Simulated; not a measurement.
Species: the fermium ion Fm81+. Configuration: [Ar] 3d1. Calculated with a radial shooting solver on a logarithmic mesh with Libxc functionals: scalar-relativistic Kohn-Sham, BLYP, spin-polarised, spherical densities, point nucleus; open shells are filled with parallel spins first (spin-orbit coupling, left out, can overturn this in heavy ions).

Normalised radial functions P(r) = r R(r), r in bohr:

```
   r/bohr * 3s down, o 3p down (the largest magnitude, 3.24, reaches the edge; | marks zero, & curves that meet)
0.0005603                             o    *
0.0007065                             o    *
 0.000891                             o     *
 0.001124                             o      *
 0.001417                             o       *
 0.001787                             |o       *
 0.002254                             |o       *
 0.002842                             |o        *
 0.003585                             | o        *
 0.004521                             |  o       *
 0.005701                             |   o     *
  0.00719                             |    o   *
 0.009067                             |     *o
  0.01143                             |  *     o
  0.01442                           * |          o
  0.01819                      *      |             o
  0.02293                 *           |               o
  0.02892             *               |               o
  0.03648             *               |             o
    0.046                  *          |       o
  0.05801                            &|
  0.07316                 o           |           *
  0.09226        o                    |                      *
   0.1164   o                         |                          *
   0.1467      o                      |                      *
   0.1851             o               |             *
   0.2334                     o       |     *
   0.2943                           o | *
   0.3712                            o*
   0.4681                             &
   0.5903                             &
   0.7444                             &
```

3s down: eigenvalue -13526.6 eV, 2 radial nodes at r = 0.0133, 0.0589 bohr, <r> = 0.124 bohr, 90 % of the charge inside 0.181 bohr. 3p down: eigenvalue -11976.5 eV, 1 radial node at r = 0.0571 bohr, <r> = 0.128 bohr, 90 % of the charge inside 0.190 bohr.

Run time: the run behind this took 0.21 s of wall time on one thread (processor not recorded).
